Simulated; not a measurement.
Reactions of BCl2GeH5Si (`[SiH3][GeH2][B](Cl)Cl`).

Calculated with an electronic-structure code (gas phase, PBE0-D4/def2-TZVP geometries, no zero-point term in ΔE). CBS: MP2 limit from def2 TZ/QZ plus the TZ coupled-cluster correction, frozen cores. This one scheme is used for every species. Functionals use def2-TZVPP. B3LYP here is the variant with VWN-RPA as its local correlation; programs differ in this. Elements past krypton have def2 core potentials. For Ge, Se, Sn outer-core shells are correlated without core-valence functions, which leaves a few kJ/mol of doubt a bond. Scalar relativity is left out up to krypton. Each species was taken in one conformer, which may not be the lowest.

```json
{"reaction": "`[SiH3][GeH2][B](Cl)Cl` + ethanol → `CB(Cl)Cl` + `O[CH2][GeH2][SiH3]`", "CCSD(T)/CBS(def2) (kcal/mol)": "?"}
{"reaction": "`[SiH3][GeH2][B](Cl)Cl` + `C=CCS` → `C=CCS[SiH3]` + `Cl[B](Cl)[GeH3]`", "CCSD(T)/CBS(def2) (kcal/mol)": "-8.6"}
{"reaction": "`[SiH3][GeH2][B](Cl)Cl` + `C[SeH]` → `C[Se]B(Cl)Cl` + `[SiH3][GeH3]`", "CCSD(T)/CBS(def2) (kcal/mol)": "?"}
{"reaction": "`[SiH3][GeH2][B](Cl)Cl` + HCl → boron trichloride + `[SiH3][GeH3]`", "CCSD(T)/CBS(def2) (kcal/mol)": "-16.6"}
{"reaction": "`[SiH3][GeH2][B](Cl)Cl` + CH₃SH → `C[S][GeH2][SiH3]` + `ClBCl`", "CCSD(T)/CBS(def2) (kcal/mol)": "-10.6"}
{"reaction": "`[SiH3][GeH2][B](Cl)Cl` + `C[O][Al]([OH])[OH]` → `C[O][Al]([OH])[O][SiH3]` + `Cl[B](Cl)[GeH3]`", "CCSD(T)/CBS(def2) (kcal/mol)": "-19.7"}
{"reaction": "`[SiH3][GeH2][B](Cl)Cl` + `[OH][Sn][Cl]` → `[SiH3][O][Sn][Cl]` + `Cl[B](Cl)[GeH3]`", "CCSD(T)/CBS(def2) (kcal/mol)": "-20.8"}
{"reaction": "`[SiH3][GeH2][B](Cl)Cl` + H₂S → `SB(Cl)Cl` + `[SiH3][GeH3]`", "CCSD(T)/CBS(def2) (kcal/mol)": "?"}
{"reaction": "`[SiH3][GeH2][B](Cl)Cl` + `C#[C][GeH3]` → `Cl[B](Cl)[GeH3]` + `C#[C][GeH2][SiH3]`", "CCSD(T)/CBS(def2) (kcal/mol)": "1.7"}
{"reaction": "`[SiH3][GeH2][B](Cl)Cl` + H₂S → `[SiH3][GeH2][SH]` + `ClBCl`", "CCSD(T)/CBS(def2) (kcal/mol)": "-9.9"}
```

Q: Fill in the missing values. (Estimate.)

A: the program gave: `[SiH3][GeH2][B](Cl)Cl` + ethanol → `CB(Cl)Cl` + `O[CH2][GeH2][SiH3]`: -3.1 kcal/mol; `[SiH3][GeH2][B](Cl)Cl` + `C[SeH]` → `C[Se]B(Cl)Cl` + `[SiH3][GeH3]`: -17.3 kcal/mol; `[SiH3][GeH2][B](Cl)Cl` + H₂S → `SB(Cl)Cl` + `[SiH3][GeH3]`: -15.6 kcal/mol.

Largest T1 diagnostic: 0.017, for `[OH][Sn][Cl]`.

Wall-clock times of runs on species here (2 to 13 atoms): PBE0-D4/def2-TZVPP single point (24 runs), 0.2 to 5 s each on 2 to 4 threads, plus one NVIDIA H100 GPU for 2 of the runs; PBE0-D4/def2-TZVP relaxation (24 runs), 0.6 to 51 s each on 2 to 4 threads, plus one NVIDIA H100 GPU for 2 of the runs; CCSD(T)/def2-TZVPP single point (24 runs), 0.25 s to 4.4 min each on 2 to 4 threads, plus one NVIDIA H100 GPU for 2 of the runs; PBE0-D4/def2-TZVP vibrational analysis (20 runs), 1.5 s to 3.4 min each on 2 to 4 threads, plus one NVIDIA H100 GPU for one of the runs. They ran on various AMD EPYC, Arm Neoverse and Intel Xeon processors (where recorded). Some hosts and some GPUs were shared, so the times are rough. The program was a development build.
